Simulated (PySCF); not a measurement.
A GIAO shielding run with PySCF 2.14.0 with density-fitted response routines (density fitting, scalar relativity only through the core potential, gas phase) on [W(CN)(CO)5]- (SMILES N#[C][W-](<-[C-]#[O+])(<-[C-]#[O+])(<-[C-]#[O+])(<-[C-]#[O+])<-[C-]#[O+]):

```
$ OMP_NUM_THREADS=1 python probes_run.py task.json out

{"job": {"kind": "nmr", "xc": "PBE0", "basis": {"default": "pcSseg-1", "W": "def2-TZVP"}}, "charge": -1, "multiplicity": 1}
W      0.004692    -0.003633    -0.063931
C     -0.019089    -0.013604     2.143695
N     -0.035270    -0.017946     3.311735
C      0.024372     0.005084    -2.081004
O      0.035094     0.010129    -3.241484
C      2.061354    -0.000604     0.002049
O      3.211377     0.001693     0.030092
C     -2.052819    -0.007144    -0.040399
O     -3.203144    -0.009807    -0.039192
C     -0.001624     2.052892    -0.003053
O     -0.007838     3.202862     0.024803
C      0.006346    -2.060941    -0.020069
O      0.007180    -3.211100    -0.001043
```

Hardware: 1 thread of an AMD EPYC, shared host. The job also computes population analyses, field gradients.

(1) How large is the calculation?

(2) How long does it take, and how much memory does it need?

(3) And these other runs on the same molecule and hardware: GIAO shielding at B3LYP/pcSseg-1 (def2-TZVP on W)?

Results:

(1) 98 electrons, 244 basis functions and 1278 auxiliary functions.

(2) 3 min of wall time, with 15 SCF cycles and 5 response iterations; peak memory 1.4 GiB. Times on a shared host scatter by some tens of per cent.

(3) B3LYP/pcSseg-1 (def2-TZVP on W): 244 functions, 110 s.
